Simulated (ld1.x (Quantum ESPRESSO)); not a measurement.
## PBEsol TM semilocal dataset for polonium, scalar-relativistic all-electron reference.

ld1.x (Quantum ESPRESSO) 7.5 input, shortened:

```
&input
   title='Po', zed=84., rel=1, dft='PBESOL', iswitch=3,
   config='[Xe] 4f14 5d10 6s2 6p3'
 /
 &inputp
   pseudotype=1, tm=.true., lloc=1,
   nlcc=.true., rcore=1.60
 /
2
6S  1  0   2.00   0.00  1.90  1.90  0.0
6P  2  1   3.00   0.00  2.45  2.45  0.0
 &test
   configts(1)='6s2 6p3'
 /
```

* Cutoffs needed: 30 Ry and 50 Ry (the cutoffs (Ry, on a coarse ladder) from which the occupation-weighted sum of valence levels, in a spherical-Bessel basis at the reference potential, stays within 10 and 1 mRy of its value at 400 Ry)
* Ghost test: no extra level below or beside the all-electron valence levels (s, p tested); the semilocal form is local in each channel, so this says nothing of the separable form that plane-wave codes build from it (spherical-Bessel basis up to 400 Ry, 20 bohr box)
* Largest excitation error: -114 meV (all-electron minus pseudo) for 6s2 6p1, out of 7 test configurations

The run behind this took 3.5 s of wall time on one thread (processor not recorded).
